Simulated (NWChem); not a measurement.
# CH$_{8}$AlN; SMILES of its parts N.[CH3][AlH2]

```xyz
11

Al    -0.7009     0.1065    -0.1284
H     -1.6684    -0.1314     1.1363
H     -1.3011    -0.2849    -1.5702
C      0.5960     1.6104    -0.0378
H      1.1225     1.6692     0.9254
H      0.0808     2.5731    -0.1622
H      1.3601     1.5699    -0.8269
N      0.5399    -1.5650     0.1348
H      1.2469    -1.6315    -0.5980
H     -0.0148    -2.4209     0.1068
H      1.0238    -1.5402     1.0327
```
Atoms are numbered in this order, from 1.

Level: B3LYP/6-31G* (spherical d) (NWChem), optimised geometry, unscaled harmonic frequencies. 

| frequency (cm⁻¹) | IR intensity (km/mol) |
|---|---|
| 102 | 0.0 |
| 111 | 0.8 |
| 142 | 5.7 |
| 359 | 9.5 |
| 397 | 7.0 |
| 422 | 10.4 |
| 499 | 28.1 |
| 592 | 0.9 |
| 704 | 4.0 |
| 709 | 8.5 |
| 765 | 329.6 |
| 777 | 149.5 |
| 802 | 357.2 |
| 1282 | 38.6 |
| 1295 | 164.7 |
| 1496 | 1.2 |
| 1502 | 0.6 |
| 1699 | 26.5 |
| 1700 | 26.9 |
| 1840 | 392.1 |
| 1852 | 185.4 |
| 3015 | 16.4 |
| 3080 | 38.2 |
| 3082 | 29.5 |
| 3453 | 13.1 |
| 3573 | 30.2 |
| 3574 | 33.7 |

```
Item                                                                               Result
-----------------------------------------------------------------------  ----------------
zero-point energy                                                           55.5 kcal/mol
thermal correction to the enthalpy at 298.15 K (with zero-point energy)     60.3 kcal/mol
heat capacity Cv                                                         22.8 cal/(mol K)
entropy at 298.15 K and 1 atm (symmetry number 1)                        77.7 cal/(mol K)
dipole moment                                                                      5.48 D
```

Rigid rotor and harmonic oscillator.
